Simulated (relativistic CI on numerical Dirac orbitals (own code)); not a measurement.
Level scheme of Ts103+

Computed by Dirac-Coulomb-Breit CI, KLI orbitals optimised for each configuration, QED by a radiative potential, unscaled Slater integrals (own radial code, finite nucleus).

CI space (outside the closed core [Ne]): 3s2 3p2, 3s2 3p 3d, 3s 3p3, 3s2 3d2, 3p4, 3s 3p2 3d, 3p2 3d2, 3s 3p 3d2, 3p3 3d, 3s2 3d 4s, 3s2 3p 4s, 3s2 3d 4p, 3s2 3p 4p, 3s 3p 3d 4s, 3s2 3p 4d, 3s2 3p 4f. Levels of other configurations are missing.

The lowest level is 3s2 3p2 3P_0, with 67 % of that term; Hund's rules for 3s2 3p2 give 3P with J = 0, in agreement.

```
No.  Configuration  Term  J   E (eV)    %  Next component (%)        jj configuration (%)
  1        3s2 3p2    3P  0     0.00   67               33 1S               3p1/2^2 (100)
  2        3s2 3p2    3P  1  3869.64  100                               3p1/2 3p3/2 (100)
  3        3s2 3p2    1D  2  3882.21   66               34 3P           3p1/2 3p3/2 (100)
  4         3s 3p3   3P°  2  4200.87   49              23 5S°               3s 3p3/2 (98)
  5         3s 3p3   1P°  1  4241.89   25              22 3D°               3s 3p3/2 (76)
  6      3s2 3p 3d   3F°  2  4258.98   74              19 1D°            3p1/2 3d3/2 (98)
  7      3s2 3p 3d   3D°  1  4359.15   38              25 1P°            3p1/2 3d3/2 (76)
  8      3s 3p2 3d    3D  1  4602.29   49               32 5F      3s 3p1/2^2 3d3/2 (100)
  9      3s 3p2 3d    3D  2  4617.43   30               17 3F      3s 3p1/2^2 3d3/2 (100)
 10      3s2 3p 3d   3P°  2  4961.50   48              35 3D°           3p1/2 3d5/2 (100)
 11      3s2 3p 3d   3F°  3  4967.18   46              32 1F°           3p1/2 3d5/2 (100)
 12      3s 3p2 3d    3D  3  5295.06   40               16 5D      3s 3p1/2^2 3d5/2 (100)
 13      3s 3p2 3d    3D  2  5324.77   27               24 3F      3s 3p1/2^2 3d5/2 (100)
 14        3s2 3p2    3P  2  7774.73   66               33 1D                3p3/2^2 (99)
 15        3s2 3p2    1S  0  7811.71   66               33 3P                3p3/2^2 (99)
 16         3s 3p3   3D°  2  8048.80   50              44 5S°       3s 3p1/2 3p3/2^2 (95)
 17         3s 3p3   3D°  3  8084.22   96     2 3s2 3p 3d 3F°       3s 3p1/2 3p3/2^2 (96)
 18         3s 3p3   3P°  0  8099.67   82    18 3s2 3p 3d 3P°       3s 3p1/2 3p3/2^2 (82)
 19         3s 3p3   1D°  2  8124.39   52    16 3s2 3p 3d 3D°       3s 3p1/2 3p3/2^2 (67)
 20         3s 3p3   3P°  1  8129.84   25              21 3S°       3s 3p1/2 3p3/2^2 (75)
 21         3s 3p3   3P°  1  8154.46   35              26 3S°       3s 3p1/2 3p3/2^2 (99)
 22      3s2 3p 3d   3F°  3  8205.63   50              38 1F°            3p3/2 3d3/2 (96)
 23      3s2 3p 3d   3P°  1  8226.10   40              30 3D°            3p3/2 3d3/2 (75)
 24      3s2 3p 3d   3D°  2  8226.10   34       25 3s 3p3 1D°            3p3/2 3d3/2 (63)
 25      3s2 3p 3d   3P°  0  8227.28   82       18 3s 3p3 3P°            3p3/2 3d3/2 (82)
 26      3s 3p2 3d    5F  2  8417.73   35               22 3F   3s 3p1/2 3p3/2 3d3/2 (86)
 27      3s 3p2 3d    5D  0  8427.60   76               17 3P   3s 3p1/2 3p3/2 3d3/2 (96)
 28      3s 3p2 3d    5D  1  8431.13   47               24 5F  3s 3p1/2 3p3/2 3d3/2 (100)
 29      3s 3p2 3d    5F  3  8441.31   38               36 3F  3s 3p1/2 3p3/2 3d3/2 (100)
 30            3p4    3P  2  8469.12   36               18 1D                3p3/2^2 (54)
 31      3s 3p2 3d    3G  4  8472.78   34               27 3F  3s 3p1/2 3p3/2 3d3/2 (100)
 32      3s 3p2 3d    3F  2  8497.97   51               12 3P   3s 3p1/2 3p3/2 3d3/2 (87)
 33            3p4    1S  0  8498.39   42               21 3P                3p3/2^2 (63)
 34      3s 3p2 3d    3G  3  8515.31   30               29 1F  3s 3p1/2 3p3/2 3d3/2 (100)
 35      3s 3p2 3d    3D  1  8527.21   38               18 1P  3s 3p1/2 3p3/2 3d3/2 (100)
 36      3s 3p2 3d    3D  3  8530.84   28               26 3F  3s 3p1/2 3p3/2 3d3/2 (100)
 37      3s 3p2 3d    3P  1  8533.80   30               29 5P  3s 3p1/2 3p3/2 3d3/2 (100)
 38      3s 3p2 3d    3D  2  8542.23   28               13 3P   3s 3p1/2 3p3/2 3d3/2 (85)
 39      3s 3p2 3d    3F  2  8583.57   22       18 3s2 3d2 3F   3s 3p1/2 3p3/2 3d3/2 (59)
 40      3s 3p2 3d    3D  1  8590.93   33               29 1P  3s 3p1/2 3p3/2 3d3/2 (100)
 41      3s 3p2 3d    3P  0  8598.22   31       20 3s2 3d2 3P   3s 3p1/2 3p3/2 3d3/2 (38)
 42        3s2 3d2    3F  2  8663.90   40               16 1D                3d3/2^2 (58)
 43        3s2 3d2    3P  0  8712.86   40     26 3s 3p2 3d 3P                3d3/2^2 (64)
 44      3s 3p 3d2   5G°  2  8818.21   26              21 3F°       3s 3p1/2 3d3/2^2 (61)
 45      3s2 3p 3d   3F°  4  8826.35   99                                3p3/2 3d5/2 (99)
 46      3s2 3p 3d   1D°  2  8846.61   45              42 3P°            3p3/2 3d5/2 (99)
 47         3p3 3d   3P°  0  8852.73   48    16 3s 3p 3d2 3P°            3p3/2 3d3/2 (72)
 48      3s 3p 3d2   3G°  3  8859.27   15       14 3p3 3d 3F°            3p3/2 3d3/2 (51)
 49      3s 3p 3d2   5G°  2  8862.33   25              19 3F°       3s 3p1/2 3d3/2^2 (52)
 50         3p3 3d   3D°  1  8866.01   32              23 3P°            3p3/2 3d3/2 (86)
 51      3s2 3p 3d   3D°  3  8878.38   68              29 1F°            3p3/2 3d5/2 (98)
 52      3s 3p 3d2   3G°  3  8892.11   14       13 3p3 3d 3F°       3s 3p1/2 3d3/2^2 (51)
 53      3s2 3p 3d   1P°  1  8900.60   60              28 3P°            3p3/2 3d5/2 (99)
 54      3s 3p 3d2   3P°  0  8950.24   40              29 5D°       3s 3p1/2 3d3/2^2 (73)
 55      3s 3p 3d2   3D°  1  8952.54   32              19 5F°       3s 3p1/2 3d3/2^2 (99)
 56      3s 3p 3d2   3D°  1  8966.12   25              22 3P°       3s 3p1/2 3d3/2^2 (88)
 57      3s 3p 3d2   3D°  2  8974.57   25              14 1D°       3s 3p1/2 3d3/2^2 (86)
 58      3s 3p2 3d    5D  4  9091.87   46               34 5F   3s 3p1/2 3p3/2 3d5/2 (99)
 59      3s 3p2 3d    3P  2  9130.71   34               17 5P   3s 3p1/2 3p3/2 3d5/2 (97)
 60      3s 3p2 3d    3G  5  9130.96   66               34 5F  3s 3p1/2 3p3/2 3d5/2 (100)
 61      3s 3p2 3d    5P  3  9147.23   37               35 3F   3s 3p1/2 3p3/2 3d5/2 (99)
 62      3s 3p2 3d    3D  3  9165.08   61               12 1F   3s 3p1/2 3p3/2 3d5/2 (97)
 63      3s 3p2 3d    3P  1  9173.78   31               30 3D  3s 3p1/2 3p3/2 3d5/2 (100)
 64      3s 3p2 3d    3F  4  9174.84   46               30 1G   3s 3p1/2 3p3/2 3d5/2 (97)
 65      3s 3p2 3d    1D  2  9182.13   34               22 3P   3s 3p1/2 3p3/2 3d5/2 (98)
 66      3s 3p2 3d    3D  3  9192.54   39               20 3F   3s 3p1/2 3p3/2 3d5/2 (88)
 67      3s 3p2 3d    3F  4  9194.33   53               21 3G   3s 3p1/2 3p3/2 3d5/2 (87)
 68      3s 3p2 3d    3D  1  9200.34   29               27 3P   3s 3p1/2 3p3/2 3d5/2 (87)
 69      3s 3p2 3d    3P  2  9223.46   24               19 3D   3s 3p1/2 3p3/2 3d5/2 (78)
 70      3s 3p2 3d    3D  1  9225.36   28               25 1P   3s 3p1/2 3p3/2 3d5/2 (94)
```

Energies count from the lowest computed level; ° marks odd parity. Filled j subshells are mostly left out of the jj labels.

The mean weight of the leading LS term, summed over parents, in these 70 levels is 44 %, and that of the leading jj configuration (from the same eigenvectors) 87 %, so jj coupling describes them better and the LS labels are nominal.

At this charge energies of transitions that change n are usually good to better than 1 %, and those within a shell (Δn = 0) to a few per cent.

LS names give the leading component of a level, which can be under half, so a name can repeat, a term be missing and a line seem to break the LS rules.

The calculation behind this took 0.52 s of wall time on one thread (processor not recorded).
